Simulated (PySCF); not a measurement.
Identify the unknown among the candidates.

All candidates are C5H10SSi.

- Polarisability: 106.0 au [CAM-B3LYP/def2-SVPD]
- Dipole: 1.29 D [CAM-B3LYP/def2-SVPD]
- 13C NMR: chemical shifts (computed TMS as zero) by class: 147.5 (1 C), 140.6 (1 C), 44.2 (1 C), 38.3 (1 C), 22.3 (1 C) ppm [GIAO PBE0/pcSseg-1]
- Triplet: lowest triplet excitation (Tamm–Dancoff): 3.98 eV [TDA CAM-B3LYP/def2-SVPD]
- 1H NMR: chemical shifts (computed TMS as zero) by class: 6.07 (1 H), 4.58 (3 H), 2.88 (1 H), 2.86 (1 H), 2.10 (1 H), 1.17 (3 H) ppm [GIAO PBE0/pcSseg-1]
- NMR, other nuclei: isotropic shieldings of nuclei other than C and H, by class: 412 (1 Si), 611 (1 S) ppm [GIAO PBE0/pcSseg-1]
- Rotational structure: rotational constants A, B, C: 4.182, 0.924, 0.805 GHz [GFN2-xTB]

Electronic properties: PySCF, gas phase, density fitting. Levels stand in brackets. One conformer (not necessarily the lowest) at the GFN2-xTB geometry, without solvent, vibrations or thermal averaging. NMR classes are plain means over equivalent atoms (diastereotopic ones count apart unless rotation or inversion swaps them), as if these changed places fast.

Question: Which candidate is it?
A. `C=C[SiH2]/C=C/SC`
B. `CC1=CCC[SiH2]S1`
C. `CS[SiH2]C1=CCC1`
D. `C[C@@H]1C=C(S[SiH3])C1`

Answer: D. It is `C[C@@H]1C=C(S[SiH3])C1`. Numbering: `[CH3:1][C@@H:2]1[CH:3]=[C:4]([S:5][SiH3:6])[CH2:7]1`. Its formula, C5H10SSi, gives 2 degrees of unsaturation: 1 ring and 1 π bond in the structure found. 5 carbons fall into 5 classes; from least to most shielded: fully substituted alkene carbon [C4] (147.5 ppm), alkene CH carbon [C3] (140.6 ppm), allylic carbon [C7] (44.2 ppm), allylic carbon [C2] (38.3 ppm), methyl carbon [C1] (22.3 ppm). Hydrogen classes from least to most shielded: 1 H on an alkene CH carbon, C3 (6.07 ppm), 3 H on an SiH3 silicon, Si6 (4.58 ppm), 1 H on an allylic carbon, C7 (2.88 ppm), 1 H on an allylic carbon, C2 (2.86 ppm), 1 H on an allylic carbon, C7 (2.10 ppm), 3 H on a methyl carbon, C1 (1.17 ppm, a mean of values up to 0.6 ppm apart in this geometry). The other shieldings belong to: 412 ppm, SiH3 silicon [Si6]; 611 ppm, sulfur bonded to C and Si [S5]. The optimised geometry has point group C1 and is an asymmetric top.

The others, at the same levels:
- `CS[SiH2]C1=CCC1` fails: its computed 13C shifts are 165.1 (1 C), 151.4 (1 C), 34.9 (1 C), 34.4 (1 C), 14.5 (1 C) ppm, 1H shifts are 7.19 (1 H), 4.85 (2 H), 2.83 (2 H), 2.61 (2 H), 2.07 (3 H) ppm and rotational constant A is 3.509 GHz (against 4.182 GHz).
- `CC1=CCC[SiH2]S1` fails: its computed 13C shifts are 142.8 (1 C), 135.8 (1 C), 30.6 (1 C), 26.2 (1 C), 13.1 (1 C) ppm, 1H shifts are 6.44 (1 H), 4.71 (2 H), 2.16 (2 H), 2.12 (3 H), 0.96 (2 H) ppm and rotational constant A is 2.572 GHz (against 4.182 GHz).
- `C=C[SiH2]/C=C/SC` fails: its computed 13C shifts are 153.8 (1 C), 146.7 (1 C), 136.4 (1 C), 112.8 (1 C), 17.4 (1 C) ppm, 1H shifts are 6.88 (1 H), 6.82 (1 H), 6.50 (1 H), 6.26 (1 H), 5.21 (1 H), 4.75 (2 H), 2.22 (3 H) ppm and rotational constant A is 3.538 GHz (against 4.182 GHz).

Each candidate is one conformer, not necessarily the lowest. The conformers computed, where there is a choice (atom-mapped SMILES and torsion angles):
- `[CH3:1][C@@H:2]1[CH:3]=[C:4]([S:5][SiH3:6])[CH2:7]1`: C3–C4–S5–Si6 -3°
- `[CH3:1][S:2][SiH2:3][C:4]1=[CH:5][CH2:6][CH2:7]1`: C1–S2–Si3–C4 -62°, S2–Si3–C4–C5 -15°
- `[CH2:1]=[CH:2][SiH2:3]/[CH:4]=[CH:5]/[S:6][CH3:7]`: C1–C2–Si3–C4 51°, C2–Si3–C4–C5 12°, C4–C5–S6–C7 -1°

The conformers of `CC1=CCC[SiH2]S1` aren't listed.

Wall times with 17 atoms in the input: TDDFT CAM-B3LYP/def2-SVPD, 39 s; TDDFT B3LYP/def2-SVPD, 44 s; PBE0/pcSseg-1 NMR shielding (4 runs), 40 to 62 s each; TDDFT PBE0/def2-SVPD (2 runs), 80 to 98 s each. They ran on one thread of Arm Neoverse N1 or Intel Xeon 6975P-C (where recorded). Each time covers all that its run computed. Some hosts were shared, so the times are rough.
